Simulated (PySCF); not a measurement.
Isomers of CH10OSi3, mass 122.004 u with the commonest isotopes. Computed with PBE0-D3(BJ)/def2-SVP geometry optimisation, gas phase in PySCF 2.14.0. One conformer each, none proved a minimum here; rigid rotors.

Question: Order these by radius of gyration √(Σ m r²/M), smallest first.
A. `[SiH3:1][CH2:2][SiH2:3][O:4][SiH3:5]` with Si1–C2–Si3–O4 176°, C2–Si3–O4–Si5 174°
B. `[CH3:1][SiH2:2][SiH2:3][O:4][SiH3:5]` with C1–Si2–Si3–O4 -179°, Si2–Si3–O4–Si5 -50°
C. `[CH3:1][SiH2:2][Si@H:3]([OH:4])[SiH3:5]` with C1–Si2–Si3–O4 180°, Si2–Si3–O4–H -178°
D. `[CH3:1][SiH2:2][O:3][SiH2:4][SiH3:5]` with C1–Si2–O3–Si4 67°, Si2–O3–Si4–Si5 67°
E. `[CH3:1][Si@@H:2]([OH:3])[SiH2:4][SiH3:5]` with C1–Si2–O3–H -65°, C1–Si2–Si4–Si5 -99°

Answer: E (2.002 Å), C (2.041 Å), D (2.152 Å), B (2.215 Å), A (2.432 Å).

Question: Order these by out-of-plane moment Σ m c² = (Ia + Ib − Ic)/2, largest first.
A. `[CH3:1][SiH2:2][SiH2:3][O:4][SiH3:5]` with C1–Si2–Si3–O4 -179°, Si2–Si3–O4–Si5 -50°
B. `[SiH3:1][CH2:2][SiH2:3][O:4][SiH3:5]` with Si1–C2–Si3–O4 176°, C2–Si3–O4–Si5 174°
C. `[CH3:1][SiH2:2][O:3][SiH2:4][SiH3:5]` with C1–Si2–O3–Si4 67°, Si2–O3–Si4–Si5 67°
D. `[CH3:1][SiH2:2][Si@H:3]([OH:4])[SiH3:5]` with C1–Si2–Si3–O4 180°, Si2–Si3–O4–H -178°
E. `[CH3:1][Si@@H:2]([OH:3])[SiH2:4][SiH3:5]` with C1–Si2–O3–H -65°, C1–Si2–Si4–Si5 -99°

Answer: E (47.48 u·Å²), C (38.48 u·Å²), D (24.65 u·Å²), A (13.29 u·Å²), B (10.57 u·Å²).

Question: Order these by rotational constant C, smallest first.
A. `[SiH3:1][CH2:2][SiH2:3][O:4][SiH3:5]` with Si1–C2–Si3–O4 176°, C2–Si3–O4–Si5 174°
B. `[CH3:1][SiH2:2][O:3][SiH2:4][SiH3:5]` with C1–Si2–O3–Si4 67°, Si2–O3–Si4–Si5 67°
C. `[CH3:1][SiH2:2][Si@H:3]([OH:4])[SiH3:5]` with C1–Si2–Si3–O4 180°, Si2–Si3–O4–H -178°
D. `[CH3:1][Si@@H:2]([OH:3])[SiH2:4][SiH3:5]` with C1–Si2–O3–H -65°, C1–Si2–Si4–Si5 -99°
E. `[CH3:1][SiH2:2][SiH2:3][O:4][SiH3:5]` with C1–Si2–Si3–O4 -179°, Si2–Si3–O4–Si5 -50°

Answer: A (710.8 MHz), E (863.5 MHz), B (959.9 MHz), C (1046 MHz), D (1145 MHz).

| SMILES | point group | Ia (u·Å²) | Ib (u·Å²) | Ic (u·Å²) | κ | μa (D) | μb (D) | μc (D) |
| --- | --- | --- | --- | --- | --- | --- | --- | --- |
| [SiH3]C[SiH2]O[SiH3] | near Cs | 39.56 | 692.55 | 710.97 | -1.00 | 0.17 | 0.44 | 0.08 |
| C[SiH2][Si@H](O)[SiH3] | C1 | 191.91 | 340.73 | 483.34 | -0.45 | 0.42 | 0.45 | 0.80 |
| C[SiH2]O[SiH2][SiH3] | C1 | 112.22 | 491.23 | 526.48 | -0.96 | 0.67 | 0.13 | 0.87 |
| C[Si@@H](O)[SiH2][SiH3] | C1 | 151.39 | 385.02 | 441.46 | -0.85 | 2.10 | 0.45 | 0.34 |
| C[SiH2][SiH2]O[SiH3] | C1 | 92.15 | 519.74 | 585.30 | -0.95 | 1.06 | 0.17 | 0.37 |

Timing: 5 timed runs behind this (PBE0-D3(BJ)/def2-SVP geometry optimisation; inputs of 15 atoms) took 62 s to 2.9 min of wall time each (median 2.2 min), on one thread of Arm Neoverse N1 or Arm Neoverse V2 (where recorded). Some hosts were shared with other jobs, which can slow a run.
